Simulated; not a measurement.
Program: an electronic-structure code. Geometries: PBE0-D4/def2-TZVP. ΔE: electronic, gas phase. CCSD(T)/CBS adds triple-zeta CCSD(T) − MP2 to the extrapolated MP2 energy (def2 sets, frozen cores). Functionals use def2-TZVPP. B3LYP here is the variant with VWN-RPA as its local correlation; programs differ in this. For Br outer-core shells are correlated without core-valence functions, which leaves a few kJ/mol of doubt a bond. Scalar relativity is left out up to krypton. Each species was taken in one conformer, which may not be the lowest.

`C=C(N)S[SiH3]` + `C=C(N)Br` → `C=C(Br)N[SiH3]` + `C=C(N)S`  (ligand exchange at the Si–S bond)

| level | ΔE (kJ/mol) | difference from CCSD(T)/CBS |
| --- | --- | --- |
| B2PLYP | 8.9 | -2.0 |
| PBE0 | 17.8 | 6.9 |
| B3LYP | 8.9 | -2.0 |
| HF/def2-TZVPP | 4.3 | -6.6 |
| MP2/def2-TZVPP | 10.6 | -0.3 |
| CCSD/def2-TZVPP | 7.8 | -3.1 |
| CCSD(T)/def2-TZVPP | 9.4 | -1.5 |
| HF/def2-QZVPP | 2.9 | -8.0 |
| MP2/def2-QZVPP | 10.9 | 0.0 |
| HF/CBS(def2) | 2.7 | -8.2 |
| CCSD(T)/CBS | 10.9 | 0 |

Largest T1 diagnostic among the species: 0.012.

In def2-TZVPP, CCSD(T) changes the Hartree–Fock value by +5.2 kJ/mol (the triples alone add +1.7 kJ/mol) and MP2 changes it by +6.3 kJ/mol.

CCSD(T)/CBS has its own doubt, a few kJ/mol and more with outer-core shells, so smaller differences from it don't rank the levels.

Wall-clock times of runs on species here (8 to 12 atoms): PBE0-D4/def2-TZVPP single point (4 runs), 3 to 4.9 s each; MP2/def2-QZVPP single point (4 runs), 21 to 38 s each; CCSD(T)/def2-TZVPP single point (4 runs), 71 s to 5.9 min each; PBE0-D4/def2-TZVP vibrational analysis (3 runs), 2 to 2.6 min each. They ran on 2 to 4 threads of Arm Neoverse V1 or virtual AMD Turin. The hosts were shared, and the program was a development build.
